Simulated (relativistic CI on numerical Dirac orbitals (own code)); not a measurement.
## Level scheme of No27+

Method of calculation: Dirac-Coulomb-Breit CI, KLI orbitals optimised for each configuration, QED by a radiative potential, unscaled Slater integrals (own radial code, finite nucleus).

CI space (outside the closed core [Kr] 4d10 4f14): 5s²5p⁶5d⁷, 5s²5p⁶5d⁶5f, 5s²5p⁵5d⁸, 5s²5p⁴5d⁹, 5s²5p⁶5d⁶6s, 5s²5p⁶5d⁶5g, 5s5p⁶5d⁸, 5s²5p⁶5d⁶6p, 5s²5p⁶5d⁵5f6s, 5s²5p⁶5d⁵6s², 5p⁶5d⁹, 5s²5p⁶5d⁶6d, 5s²5p⁶5d⁵6p², 5s5p⁵5d⁹, 5s²5p⁶5d⁶7s, 5s5p⁶5d⁶6s². Levels of other configurations are missing.

The lowest level is 5s²5p⁶5d⁷ ⁴F9/2, with 58 % of that term; Hund's rules for 5s²5p⁶5d⁷ give ⁴F with J = 9/2, in agreement.

```tsv
No.	Configuration	Term	J	E (eV)	%	Next component (%)	Landé g	Lifetime (s)
1	5s²5p⁶5d⁷	⁴F	9/2	0.000	58	36 ²G	1.226	
2	5s²5p⁶5d⁷	²P	3/2	2.943	49	28 ²D	1.216	
3	5s²5p⁶5d⁷	²D	5/2	4.968	51	24 ⁴P	1.225	1.05e+00
4	5s²5p⁶5d⁷	⁴F	7/2	19.264	85	14 ²G	1.186	1.02e-05
5	5s²5p⁶5d⁷	⁴F	9/2	21.430	36	36 ²H	1.116	1.68e-05
6	5s²5p⁶5d⁷	⁴P	3/2	21.635	37	30 ⁴F	1.033	1.15e-05
7	5s²5p⁶5d⁷	⁴P	5/2	22.218	58	21 ⁴F	1.381	1.93e-05
8	5s²5p⁶5d⁷	⁴P	1/2	22.580	51	49 ²P	1.683	1.47e-05
9	5s²5p⁶5d⁷	²H	11/2	23.959	100		1.088	1.88e-04
10	5s²5p⁶5d⁷	²F	7/2	25.304	55	42 ²G	1.037	7.58e-05
11	5s²5p⁶5d⁷	²F	5/2	26.180	60	32 ²D	1.006	3.95e-05
12	5s²5p⁶5d⁷	²D	3/2	30.900	88	5 ²P	0.810	2.55e-05
13	5s²5p⁶5d⁷	⁴F	5/2	40.632	64	31 ²D	1.097	5.29e-06
14	5s²5p⁶5d⁷	⁴P	3/2	41.511	37	35 ⁴F	1.149	6.50e-06
15	5s²5p⁶5d⁷	²P	1/2	43.056	51	49 ⁴P	1.649	8.37e-06
16	5s²5p⁶5d⁷	²H	9/2	43.529	58	37 ²G	1.004	1.00e-05
17	5s²5p⁶5d⁷	²G	7/2	44.054	45	43 ²F	1.039	9.81e-06
18	5s²5p⁶5d⁷	²D	5/2	50.360	68	22 ²F	1.164	7.37e-06
19	5s²5p⁶5d⁷	²D	3/2	63.853	52	25 ⁴F	0.843	3.79e-06
20	5s²5p⁵5d⁸	⁴G°	11/2	150.913	86	9 ²H°	1.252	1.14e-10
21	5s²5p⁵5d⁸	²D°	5/2	152.022	51	16 ²F°	1.188	4.47e-11
22	5s²5p⁵5d⁸	⁴F°	9/2	152.024	44	25 ²G°	1.234	2.88e-11
23	5s²5p⁵5d⁸	²P°	1/2	153.499	37	23 ²S°	1.143	2.03e-11
24	5s²5p⁵5d⁸	²F°	7/2	153.810	49	36 ⁴D°	1.236	6.80e-11
25	5s²5p⁵5d⁸	⁴D°	7/2	154.825	21	15 ²F°	1.253	2.28e-11
26	5s²5p⁵5d⁸	²P°	3/2	156.704	20	14 5s²5p⁶5d⁶5f ²P°	1.287	3.28e-11
27	5s²5p⁶5d⁶5f	⁴G°	9/2	157.177	21	19 ²H°	1.085	1.13e-10
28	5s²5p⁶5d⁶5f	⁴H°	11/2	157.890	22	20 ⁴G°	1.166	3.54e-10
29	5s²5p⁶5d⁶5f	⁴D°	5/2	158.500	16	16 ⁴F°	1.217	1.81e-10
30	5s²5p⁶5d⁶5f	⁴D°	3/2	159.567	26	13 ⁶D°	1.272	6.48e-10
31	5s²5p⁶5d⁶5f	⁴D°	1/2	159.877	53	26 ²P°	0.450	2.79e-10
32	5s²5p⁶5d⁶5f	⁴F°	5/2	159.949	15	13 ²F°	1.184	2.82e-10
33	5s²5p⁶5d⁶5f	⁴H°	13/2	160.352	26	17 ⁶G°	1.172	5.80e-08
34	5s²5p⁶5d⁶5f	²G°	7/2	161.288	16	13 ⁴F°	1.132	1.67e-11
35	5s²5p⁶5d⁶5f	²G°	9/2	162.048	20	18 ⁴G°	1.104	1.24e-10
36	5s²5p⁵5d⁸	²P°	3/2	162.494	25	13 5s²5p⁶5d⁶5f ²D°	1.171	3.62e-11
37	5s²5p⁶5d⁶5f	⁴F°	7/2	162.748	24	17 ⁴G°	1.113	1.32e-10
38	5s²5p⁵5d⁸	²D°	5/2	163.258	27	11 5s²5p⁶5d⁶5f ⁴F°	1.120	2.41e-11
39	5s²5p⁵5d⁸	²P°	3/2	163.788	27	13 5s²5p⁶5d⁶5f ⁴F°	1.079	2.70e-11
40	5s²5p⁶5d⁶5f	⁴H°	13/2	164.033	31	26 ²I°	1.127	6.48e-08
41	5s²5p⁶5d⁶5f	⁴I°	15/2	164.603	41	32 ⁶H°	1.201	
42	5s²5p⁶5d⁶5f	⁴F°	7/2	164.966	22	20 ⁴D°	1.273	1.10e-11
43	5s²5p⁶5d⁶5f	⁴G°	11/2	166.879	38	19 ²H°	1.213	5.37e-09
44	5s²5p⁶5d⁶5f	²F°	5/2	166.939	30	22 ⁴G°	0.962	4.33e-11
45	5s²5p⁶5d⁶5f	⁴F°	9/2	167.287	29	23 ²G°	1.202	3.81e-11
46	5s²5p⁶5d⁶5f	⁴F°	9/2	167.708	22	20 ⁴G°	1.185	8.89e-12
47	5s²5p⁶5d⁶5f	⁴D°	3/2	169.312	29	17 ²D°	1.202	8.54e-12
48	5s²5p⁶5d⁶5f	²I°	11/2	169.707	16	15 ⁴H°	1.113	6.10e-12
49	5s²5p⁶5d⁶5f	⁴P°	1/2	169.718	25	24 ⁴D°	1.357	8.21e-12
50	5s²5p⁶5d⁶5f	⁴F°	5/2	170.822	15	13 ²F°	1.122	1.25e-11
51	5s²5p⁵5d⁸	⁴F°	7/2	171.547	31	18 ⁴D°	1.201	4.05e-11
52	5s²5p⁵5d⁸	⁴G°	9/2	171.589	48	26 ²G°	1.154	4.21e-11
53	5s²5p⁶5d⁶5f	⁶P°	3/2	172.520	15	14 ²D°	1.357	8.03e-12
54	5s²5p⁶5d⁶6s	⁴F	9/2	172.617	41	33 ⁶D	1.345	4.97e-08
55	5s²5p⁵5d⁸	⁴D°	5/2	172.653	26	14 5s²5p⁶5d⁶5f ²F°	1.124	1.30e-11
56	5s²5p⁵5d⁸	²D°	3/2	172.922	33	22 ⁴D°	0.992	2.49e-11
57	5s²5p⁵5d⁸	²S°	1/2	172.995	21	18 ⁴D°	1.338	1.69e-11
58	5s²5p⁶5d⁶5f	²F°	7/2	173.825	28	20 ⁴D°	1.176	1.88e-10
59	5s²5p⁶5d⁶5f	²F°	5/2	174.003	20	19 ⁴G°	1.018	7.28e-12
60	5s²5p⁶5d⁶5f	⁶G°	7/2	174.285	19	16 ²G°	1.057	2.58e-11
61	5s²5p⁶5d⁶5f	⁴G°	7/2	174.425	18	15 ⁴F°	1.085	8.45e-12
62	5s²5p⁵5d⁸	⁴S°	3/2	174.498	19	10 5s²5p⁶5d⁶5f ⁴P°	1.426	2.52e-11
63	5s²5p⁶5d⁶6s	²F	7/2	174.769	28	22 ⁴D	1.147	1.56e-08
64	5s²5p⁵5d⁸	⁴P°	5/2	174.922	36	11 ⁴D°	1.322	3.82e-11
65	5s²5p⁶5d⁶6s	⁴P	5/2	175.219	40	20 ²D	1.430	3.14e-08
66	5s²5p⁶5d⁶5f	⁶G°	9/2	175.498	25	20 ⁴I°	1.056	1.69e-10
67	5s²5p⁵5d⁸	²G°	7/2	175.611	25	16 ²F°	1.028	4.38e-11
68	5s²5p⁶5d⁶5f	⁶D°	1/2	175.974	47	22 ⁴P°	2.300	1.18e-10
69	5s²5p⁵5d⁸	⁴D°	5/2	176.040	29	21 ²F°	1.164	2.95e-11
70	5s²5p⁶5d⁶5f	⁶D°	7/2	176.487	13	13 ²F°	1.187	4.97e-11
```

Energies count from the lowest computed level; ° marks odd parity; lifetimes are radiative, by E1, M1, E2, M2 decay to levels of this space only; some are left blank where a channel outside the calculation adds to the decay or the decay crosses a small, uncertain gap.

The mean weight of the leading LS term, summed over parents, in these 70 levels is 37 %, and that of the leading jj configuration (from the same eigenvectors) 77 %, so jj coupling describes them better and the LS labels are nominal.

At this charge energies of transitions that change n are usually good to better than 1 %, and those within a shell (Δn = 0) to a few per cent. Terms inside the open d or f shell come out 10 to 20 % too wide with unscaled integrals.

LS names give the leading component of a level, which can be under half, so a name can repeat, a term be missing and a line seem to break the LS rules.

Run time: the run behind this took 1.6 s (wall time) on one thread (processor not recorded).
